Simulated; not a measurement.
Values are calculated unless marked as measured or tabulated.
Ba, configuration [Xe] 6s2. Level of theory: scalar-relativistic Kohn-Sham, PBE, spin-polarised, spherical densities, point nucleus (a radial shooting solver on a logarithmic mesh with Libxc functionals).

Normalised radial functions P(r) = r R(r), r in bohr:

```
   r/bohr * 5s, o 6s, + 5d (the largest magnitude, 0.922, reaches the edge; | marks zero, & curves that meet)
0.0008972                             &*
 0.001226                             &*
 0.001661                             &*
 0.002269                             +o*
   0.0031                             +o*
 0.004236                             +o *
  0.00574                             +o *
 0.007842                             +o  *
  0.01071                             +o  *
  0.01464                             +o  *
  0.01984                             +o *
   0.0271                             &*
  0.03702                           * &
  0.05018                        *   o|+
  0.06855                      *    o | +
  0.09365                        *  o |  +
   0.1279                             o*  +
   0.1734                             | o +  *
   0.2369                             |  &     *
   0.3236                             &*
   0.4421                  *     +o   |
   0.5992                *     +  o   |
   0.8186                         +   |o*
    1.118                             |  +  o              *
    1.528                             |     o    +               *
     2.07                           o |              +   *
    2.829                   o         |       *       +
    3.864              o              | *          +
    5.237               o             *        +
    7.155                     o       *    +
    9.775                          o  * +
    13.35                            o&
```

5s: eigenvalue -33.675 eV, 4 radial nodes at r = 0.0316, 0.125, 0.331, 0.798 bohr, <r> = 1.64 bohr, 90 % of the charge inside 2.36 bohr. 6s: eigenvalue -3.230 eV, 5 radial nodes at r = 0.0316, 0.125, 0.329, 0.778, 1.97 bohr, <r> = 4.79 bohr, 90 % of the charge inside 7.02 bohr. 5d (empty): eigenvalue -2.019 eV, 2 radial nodes at r = 0.315, 0.998 bohr, <r> = 3.56 bohr, 90 % of the charge inside 5.81 bohr.

Time and hardware: the calculation behind this took 0.35 s of wall time on one thread (processor not recorded).
